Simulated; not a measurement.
A set of 12 reactions (redistribution), with CCSD(T)/CBS values in kJ/mol:

| reaction | ΔE |
| --- | --- |
| `FC[Se][SiH3]` + `O[SiH2][SiH2][SiH2]F` → `O[SiH2][Se][SiH3]` + `FC[SiH2][SiH2]F` | -96.5 |
| `[F][Al]([F])[F]` + `N[SiH2][SiH2][SeH]` → `[F][Al]([F])[SeH]` + `N[SiH2][SiH2]F` | 5.5 |
| `C[B](C)[AlH2]` + `C[O][AlH2]` → `CO[B](C)[AlH2]` + `[CH3][AlH2]` | 1.5 |
| `O[Si](Br)(Br)Br` + `O[SiH2]/C=C/Cl` → `Cl[Si](Br)(Br)Br` + `O/C=C/[SiH2]O` | 13.6 |
| `SB1CO1` + `[SH][Ti]([SH])([Cl])[Cl]` → `ClB1CO1` + `[SH][Ti]([SH])([SH])[Cl]` | 42.1 |
| `[CH3][SnH2][SiH3]` + `C[SiH2]SCF` → `[CH3][SnH2][CH2]F` + `C[SiH2]S[SiH3]` | -43.1 |
| `O[SiH](Br)O[SiH3]` + `C[SiH](F)N=C=O` → `C[Si](O)(Br)O[SiH3]` + `O=C=N[SiH2]F` | -0.4 |
| `CC(C)B(N)C(C)C` + `CC(C)[Si]O` → `CC(C)B(C(C)C)C(C)C` + `N[Si]O` | 7.6 |
| `C=[N][AlH][SiH3]` + `F/C(Br)=C\[SiH3]` → `[SiH3][AlH][Br]` + `C=N/C(F)=C/[SiH3]` | -134.4 |
| `CNB(F)[SiH2]Cl` + `N[SiH](F)CO` → `OCB(F)[SiH2]Cl` + `CN[SiH](N)F` | 68.5 |
| `CO[SiH2]C` + `[SiH3][Al]1[CH2][SiH2]1` → `C[SiH2][Al]1[CH2][SiH2]1` + `CO[SiH3]` | 10.5 |
| `CB(O)Br` + `N[CH2][SnH2][NH2]` → `CB(O)CN` + `[NH2][SnH2][Br]` | -41.4 |

Program: an electronic-structure code. Geometries: PBE0-D4/def2-TZVP. ΔE: electronic, gas phase. CCSD(T)/CBS adds triple-zeta CCSD(T) − MP2 to the extrapolated MP2 energy (def2 sets, frozen cores). This one scheme is used for every species. Double bonds are as drawn, so ΔE can hold a change between cis and trans. Functionals use def2-TZVPP. B3LYP here is the variant with VWN-RPA as its local correlation; programs differ in this. Elements past krypton have def2 core potentials. For Br, Se, Sn, Ti outer-core shells are correlated without core-valence functions, which leaves a few kJ/mol of doubt a bond. Scalar relativity is left out up to krypton. One conformer a species, not always the lowest.

Problem. Give the mean, mean absolute and largest difference (level minus CCSD(T)/CBS, kJ/mol) for: PBE-D4, r2SCAN-D4, PBE0-D4, PBE, r2SCAN, PBE0, B3LYP, HF/def2-TZVPP, MP2/def2-TZVPP, SCS-MP2/def2-TZVPP, HF/def2-QZVPP, HF/CBS(def2), MP2/CBS(def2), CCSD/CBS(def2). (Estimate.)

Solution. Computed: 
| level | mean | mean absolute | largest |
| --- | --- | --- | --- |
| PBE-D4 | 2.9 | 6.3 | 14.7 |
| r2SCAN-D4 | 0.7 | 2.8 | -6.5 |
| PBE0-D4 | 0.5 | 4.2 | -11.2 |
| PBE | 3.5 | 7.4 | 15.3 |
| r2SCAN | 1.0 | 3.3 | -6.4 |
| PBE0 | 1.0 | 5.4 | 11.2 |
| B3LYP | 1.8 | 5.2 | -11.1 |
| HF/def2-TZVPP | -4.5 | 8.3 | -22.4 |
| MP2/def2-TZVPP | 0.5 | 3.3 | 10.7 |
| SCS-MP2/def2-TZVPP | 0.6 | 2.7 | 8.4 |
| HF/def2-QZVPP | -4.4 | 8.6 | -23.9 |
| HF/CBS(def2) | -4.4 | 8.6 | -24.2 |
| MP2/CBS(def2) | -0.8 | 3.2 | -8.3 |
| CCSD/CBS(def2) | -0.5 | 1.7 | -4.2 |

The largest T1 diagnostic in the set is 0.028, for `[SH][Ti]([SH])([SH])[Cl]` (customary mark 0.02).

CCSD(T)/CBS is a level of theory with its own doubt, and the functionals carry their triple-zeta basis error, so these figures describe this set and don't rank the functionals.

Wall times of runs on species here (4 to 31 atoms): PBE-D4/def2-TZVPP single point (48 runs), 0.35 to 36 s each on 2 to 4 threads, plus one NVIDIA H100 GPU for 5 of the runs; PBE0-D4/def2-TZVPP single point (48 runs), 0.35 to 17 s each on 2 to 4 threads, plus one NVIDIA H100 GPU for 5 of the runs; MP2/def2-QZVPP single point (45 runs), 3.8 to 49 s each on 2 to 4 threads, plus one NVIDIA H100 GPU for 6 of the runs; CCSD(T)/def2-QZVPP single point (3 runs), 3.1 s to 6.2 min each on 2 to 4 threads, plus one NVIDIA H100 GPU for one of the runs; CCSD(T)/def2-TZVPP single point (48 runs), 2.7 s to 15 min each on 2 to 4 threads, plus one NVIDIA H100 GPU for 6 of the runs; PBE0-D4/def2-TZVP vibrational analysis (31 runs), 17 s to 4.2 min each on 2 to 4 threads, plus one NVIDIA H100 GPU for one of the runs. They ran on various AMD EPYC, Arm Neoverse and Intel Xeon processors (where recorded). Some hosts and some GPUs were shared, and the program was a development build.
